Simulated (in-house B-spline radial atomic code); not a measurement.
Fr. Computed with a B-spline radial atomic code. Model: non-relativistic spherical atom: semilocal Troullier-Martins pseudo-atom, one channel per l, against all electrons, high spin, G0W0 and RPA with empty states to l = 8, local potential for every l without a channel, a model core (radius 0 = none) keeps its share of the functional.

The core holds an angular momentum without a channel of its own, so the local potential lets valence electrons into it.

Without relativity these are model numbers for so heavy an element.

What the tables leave out is listed at the end.

The pseudopotential gives back the lowest level of each angular momentum of its own functional in the configuration it was made in; a second state of the same l is only approximately right. Exact exchange, RPA and GW see the smooth pseudo-orbitals and miss the exchange with the core, for which the functional's share stands in. The column with an uncorrelated core keeps all orbitals and exact exchange, and so separates missing core correlation from pseudisation. Only the three outermost levels and the lowest empty one were computed. RPA here is direct RPA, with no exchange kernel, and its energies carry an (l + 1/2)⁻⁴ tail. A hybrid on a potential with a model core restores only its own semilocal share of the core's exchange.

Command:
```bash
python run_psgw.py task.json out
```
Settings (lengths in bohr, energies in hartree):
```
Z                      87
electrons              87
configuration          [Rn] 7s1
generated_in           [Rn] 7s1
functional             pbe,pbe
core_shells            12
radius_factor          1.3
core_correction        False
ion_configuration      [Xe] 4f14 5d10 6s2 6p6
```

Run time, properties included: 96 s on 1 thread of Intel(R) Xeon(R) Platinum 8259CL CPU @ 2.50GHz (Skylake/Cascade Lake), with other jobs on the host.

Given: made with PBE; model core radius 0 bohr; local radius 1.389 bohr; mean-field start PBE0.

Valence shells of the generating configuration: 5d, 6s, 6p, 7s.

Channel: s 2.315, p 2.602, d 1.175 (radii in bohr).

Computed: largest level miss in the spin-unpolarised generating configuration 0.039 eV; valence RPA correlation energy all-electron orbitals -1.0052 hartree; pseudo-atom RPA polarisability 235.32 bohr³; ionisation by mean-field all-electron 3.5995 eV; ionisation by mean-field pseudo minus all 0.059 eV; ionisation by RPA all-electron 3.8962 eV; ionisation by RPA pseudo minus all 0.073 eV.

```csv
level,occupied,mean-field all-electron (eV),mean-field pseudo minus all (eV),G0W0 all-electron (eV),G0W0 uncorrelated core minus all (eV),G0W0 pseudo minus all (eV),exchange self-energy all-electron (eV),exchange self-energy pseudo (eV)
7s up,1,-2.4733,-0.042,-3.8426,0.009,-0.095,-4.8108,-4.7831
7s down (empty),0,-1.0004,-0.03,-0.47448,0.01,-0.058,-0.87719,-0.7968
```

(1) What is the all-electron RPA polarisability, core included?

(2) What is the valence RPA correlation energy pseudo?

Given: mean-field start Hartree-Fock.

Computed: valence RPA correlation energy all-electron orbitals -0.86629 hartree; valence RPA correlation energy pseudo -1.1356 hartree; all-electron RPA polarisability, core included 190.17 bohr³; pseudo-atom RPA polarisability 185.63 bohr³; ionisation by RPA all-electron 3.6726 eV; ionisation by RPA pseudo minus all 0.054 eV.

```
  level  occupied  mean-field all-electron (eV)  mean-field pseudo minus all (eV)  G0W0 all-electron (eV)  G0W0 uncorrelated core minus all (eV)  G0W0 pseudo minus all (eV)  exchange self-energy all-electron (eV)  exchange self-energy pseudo (eV)
  7s up         1                       -3.2157                            -0.044                 -3.7611                                  0.008                      -0.027                                  -4.334                           -4.2856
6p down         1                       -17.082                            -0.832                 -17.525                                  0.063                      -0.177                                 -19.388                           -19.518
  6p up         1                       -17.117                            -0.838                 -17.552                                  0.062                      -0.184                                  -19.34                           -19.494
```

(3) What is the ionisation by mean-field pseudo minus all?

(4) What is the ionisation by mean-field all-electron?

Answers

(1) 243 bohr³.

(2) -1.2918 hartree.

(3) 0.046 eV.

(4) 3.2022 eV.

Among the listed levels the largest G0W0 shift of the pseudo-atom is -0.18 eV, for 6p up on the Hartree-Fock start, while leaving the core uncorrelated moves that level by +0.06 eV. So pseudisation and the lost core exchange, not the missing core correlation, make the error. Not in the tables (levels of low weight, unsolved or above zero; the highest and the empty levels are kept at any weight): on PBE, a start not tabulated, the G0W0 levels 7s up (pseudo minus all -0.10 eV, weights 0.55 and 0.58), 6p down (pseudo minus all -0.96 eV, weights 0.17 and 0.13), 6p up (pseudo minus all -0.61 eV, weights 0.15 and 0.12), 7s down (pseudo minus all -0.08 eV, weights 0.68 and 0.66); on PBE0 the G0W0 levels 6p down (pseudo minus all -0.21 eV, weights 0.06 and 0.05), 6p up (pseudo minus all -0.81 eV, weights 0.05 and 0.41).
